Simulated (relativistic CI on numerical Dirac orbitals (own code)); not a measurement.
Radial Dirac CI calculation of Nb¹⁶⁺.

Command:

```sh
python run_levels.py task.json out
```

Input:

```
atom Nb  Z=41  charge=16  electrons=25
nucleus A=93  rms_radius_fm=4.3240
hamiltonian dirac-coulomb  breit=on  qed=on  c_scale=1
orbitals kli  potential=per-configuration
slater_scale 1
correlation none
mixing on
grid step=0.0125 r_max=6.2
scf mixing=0.9 start=green max_iterations=150 tolerance=2e-08 node_fill=0.05
configurations
  [Ar] 3d7
  [Ne] 3s2 3p5 3d8
  [Ne] 3s2 3p4 3d9
  [Ne] 3s 3p6 3d8
  [Ne] 3p6 3d9
end
```

Output:

```
SCF 1: [Ar] 3d7
 iter      energy (Ha)   residual   last orbital (Ha)
    1     -3646.000463   4.36e+00    -43.51921
    2     -3700.505011   8.06e-01    -22.02907
    3     -3702.956272   8.93e-02    -23.97776
    4     -3702.979584   8.77e-03    -23.52164
    5     -3702.980201   1.44e-04    -23.56113
    6     -3702.980206   7.50e-06    -23.56182
    7     -3702.980206   3.45e-07    -23.56178
    8     -3702.980206   1.38e-09    -23.56178
SCF 2: [Ne] 3s2 3p5 3d8
 iter      energy (Ha)   residual   last orbital (Ha)
    1     -3638.516822   4.39e+00    -43.51921
    2     -3694.374431   8.48e-01    -21.84451
    3     -3697.142337   9.79e-02    -23.88527
    4     -3697.171818   1.02e-02    -23.38818
    5     -3697.172617   1.50e-04    -23.43375
    6     -3697.172623   1.01e-05    -23.43447
    7     -3697.172623   2.24e-07    -23.43442
    8     -3697.172623   4.64e-09    -23.43442
SCF 3: [Ne] 3s2 3p4 3d9
 iter      energy (Ha)   residual   last orbital (Ha)
    1     -3630.846613   4.43e+00    -43.51921
    2     -3688.077496   8.92e-01    -21.66343
    3     -3691.204603   1.07e-01    -23.79937
    4     -3691.241908   1.17e-02    -23.25789
    5     -3691.242929   1.64e-04    -23.30958
    6     -3691.242936   1.16e-05    -23.31036
    7     -3691.242936   2.86e-07    -23.31031
    8     -3691.242936   6.81e-09    -23.31031
SCF 4: [Ne] 3s 3p6 3d8
 iter      energy (Ha)   residual   last orbital (Ha)
    1     -3633.845654   4.41e+00    -43.51921
    2     -3690.459925   8.68e-01    -21.83693
    3     -3693.399430   1.01e-01    -23.91907
    4     -3693.430377   1.04e-02    -23.40812
      ... 4 steps not shown
SCF 5: [Ne] 3p6 3d9
 iter      energy (Ha)   residual   last orbital (Ha)
    1     -3621.421366   4.46e+00    -43.51921
    2     -3680.144093   9.35e-01    -21.65264
    3     -3683.675545   1.15e-01    -23.87266
    4     -3683.716544   1.28e-02    -23.29574
    5     -3683.717961   3.23e-04    -23.35134
    6     -3683.717980   1.32e-05    -23.35285
    7     -3683.717979   2.21e-07    -23.35279
    8     -3683.717979   3.61e-09    -23.35279
orbital energies (Ha): 2s -114.4421  2p1/2 -106.5474  2p3/2 -103.0215  3s -32.3847  3p1/2 -29.4201  3p3/2 -28.7872  3d3/2 -23.6877  3d5/2 -23.5618
configuration averages (Ha): Dirac-Coulomb, Breit, QED
  3s2 3p6 3d7                  -3702.980206    2.194239    1.491378
  3s2 3p5 3d8                  -3697.172623    2.178625    1.490735
  3s2 3p4 3d9                  -3691.242936    2.163548    1.490101
  3s 3p6 3d8                   -3693.431296    2.183046    1.476683
  3p6 3d9                      -3683.717979    2.172588    1.462091
levels: no., configuration, term, J, E (cm-1), weight
   1 3s2 3p6 3d7            4F   9/2              0.0  0.93
   2 3s2 3p6 3d7            4F   7/2          18598.9  0.98
   3 3s2 3p6 3d7            4F   5/2          27391.5  0.91
   4 3s2 3p6 3d7            4F   3/2          32271.0  0.82
   5 3s2 3p6 3d7            4P   3/2          51000.0  0.46
   6 3s2 3p6 3d7            4P   5/2          58539.6  0.89
   7 3s2 3p6 3d7            2G   9/2          60522.1  0.77
   8 3s2 3p6 3d7            4P   1/2          66974.6  0.69
   9 3s2 3p6 3d7            2G   7/2          76774.0  0.95
  10 3s2 3p6 3d7            4P   3/2          82619.1  0.46
  11 3s2 3p6 3d7            2H   11/2         83717.2  1.00
  12 3s2 3p6 3d7            2D   5/2          86561.1  0.84
  13 3s2 3p6 3d7            2P   1/2          94322.2  0.69
  14 3s2 3p6 3d7            2H   9/2         102597.8  0.83
lowest total energy -3699.684829 Ha
end: converged
```

Against the reference input this run has: SCF mixing 0.9. The reference run ends at -3699.684829 Ha with Breit and QED terms. The change (SCF mixing 0.9) leaves the energy and the levels as they were.

Run time about 0.14 s of CPU on one thread of Neoverse-V2 (shared host).
